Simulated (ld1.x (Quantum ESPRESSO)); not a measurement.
Th (Z = 90): excitation energies, all-electron against TM

- Element: thorium
- Generator: ld1.x (Quantum ESPRESSO) 7.5
- Type: norm-conserving Troullier–Martins (Kleinman–Bylander form)
- Functional: LDA (PZ)
- Relativity: scalar-relativistic
- Frozen core: [Xe] 4f14 5d10
- Valence charge: 12
- Reference configuration: 5f0 6s2 6p6 6d2.5 7s1.5 7p0
- Partial waves: 6s (bound): rc 2.10 bohr; 6p (bound): rc 3.15 bohr; 6d (bound): rc 3.40 bohr; 5f (bound, empty): rc 0.40 bohr
- Local potential: all-electron potential smoothed inside 2.45 bohr (lloc = -1)
- Core correction: a·sin(br)/r model core, default radius (core density twice the valence density)

Occupied shells without a wave of their own: 7s. They enter only through the test configuration that unscreens the potential, and ld1.x also counts them in the model core charge.

Energies are relative to the spin-unpolarised reference configuration 5f0 6s2 6p6 6d2.5 7s1.5 7p0; without spin polarisation the order of configurations can differ from experiment. Spin-polarised rows fill each open shell by Hund’s rule, majority spin first. Not all tests gave a result: 1 of 9 tests not solved or not reliable. Left out of the table: 5f1 6s2 6p6 6d1 7s2 7p0 (solver errors, printed error -4.9 eV).

ld1.x takes every shell without a wave as core, so the model core holds the 7s electrons as well and exchange and correlation see them twice. This cancels in the reference configuration, but the file is broken for other ones, and its errors say nothing about a proper core correction.

| valence configuration | charge | ΔE all-electron (eV) | error AE − PS (meV) |
| --- | --- | --- | --- |
| 5f0 6s2 6p6 6d2 7s2 7p0 | 0 | -0.706 | -74 |
| 5f0 6s2 6p6 6d2 7s1 7p0 | +1 | 6.389 | +35 |
| 5f0 6s2 6p6 6d2 7s0 7p0 | +2 | 18.869 | +31 |
| 5f0 6s1 6p6 6d2 7s2 7p0 | +1 | 50.462 | -146 |
| 5f0 6s2 6p6 6d3 7s1 7p0 | 0 | 0.756 | +64 |
| 5f0 6s2 6p6 6d1 7s0 7p0 | +3 | 37.898 | -128 |
| 5f0 6s2 6p6 6d2.5 7s1.5 7p0 (spin-polarised) | 0 | -0.749 | -81 |
| 5f0 6s2 6p6 6d2 7s2 7p0 (spin-polarised) | 0 | -1.059 | -100 |

The run behind this took 4.2 s (wall time) on one thread (processor not recorded).
